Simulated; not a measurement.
Species: Mc I. Configuration: [Rn] 5f14 6d9 7s2 7p4 (a chosen configuration; the ground configuration is not known).

All-electron calculation, scalar-relativistic Kohn-Sham, LDA (Slater exchange, Perdew-Wang correlation), spin-unpolarised, spherical densities, point nucleus. Program: a radial shooting solver on a logarithmic mesh with Libxc functionals.

Energy parts (Ry):
total: -101263.7519
kinetic: 141313.6349
electron-nucleus: -276676.7940
Hartree: 35494.0024
exchange-correlation: -1394.5952

Orbitals (lengths in bohr, moments of r in powers of bohr; <r^-3> diverges for s and p1/2; r(max) is where P^2 peaks; r(90%) holds 90 % of the orbital's charge):
| orbital | occ. | eigenvalue (Ry) | r(max) | r(90%) | <r^-3> | <r^2> |
|---|---|---|---|---|---|---|
| 1s | 2 | -15364.35 | 0.004776 | 0.0177 | - | 0.0001248 |
| 2s | 2 | -3174.715 | 0.03212 | 0.0616 | - | 0.001813 |
| 2p | 6 | -2308.286 | 0.03071 | 0.0662 | 132800 | 0.001990 |
| 3s | 2 | -856.2532 | 0.09387 | 0.151 | - | 0.01193 |
| 3p | 6 | -626.7234 | 0.1043 | 0.170 | 35400 | 0.01492 |
| 3d | 10 | -500.7763 | 0.08666 | 0.162 | 2961 | 0.01283 |
| 4s | 2 | -248.4993 | 0.2087 | 0.311 | - | 0.05335 |
| 4p | 6 | -174.6086 | 0.2378 | 0.357 | 10400 | 0.06987 |
| 4d | 10 | -126.7875 | 0.2409 | 0.377 | 823.1 | 0.07549 |
| 4f | 14 | -83.37414 | 0.2022 | 0.368 | 193.3 | 0.06772 |
| 5s | 2 | -66.91729 | 0.4143 | 0.599 | - | 0.2034 |
| 5p | 6 | -42.15432 | 0.4819 | 0.708 | 3049 | 0.2810 |
| 5d | 10 | -24.53529 | 0.5292 | 0.808 | 215.0 | 0.3580 |
| 6s | 2 | -13.54816 | 0.8112 | 1.20 | - | 0.8124 |
| 5f | 14 | -8.55367 | 0.5772 | 0.980 | 38.24 | 0.4972 |
| 6p | 6 | -6.62659 | 0.9925 | 1.52 | 664.0 | 1.285 |
| 6d | 9 | -1.84855 | 1.244 | 2.12 | 31.19 | 2.373 |
| 7s | 2 | -1.56409 | 1.767 | 2.85 | - | 4.425 |
| 7p | 4 | -0.39265 | 2.542 | 4.60 | 62.46 | 10.88 |

The highest occupied level is 7p at -5.342 eV. The density falls to 0.001 e/bohr^3 at r = 4.95 bohr. Summed over all electrons, <r^2> = 98.19 bohr^2, which gives a Langevin (diamagnetic) susceptibility term of -77.8 x 10^-6 cm^3/mol.

Time and hardware: the calculation behind this took 0.2 s of wall time on one thread (processor not recorded).
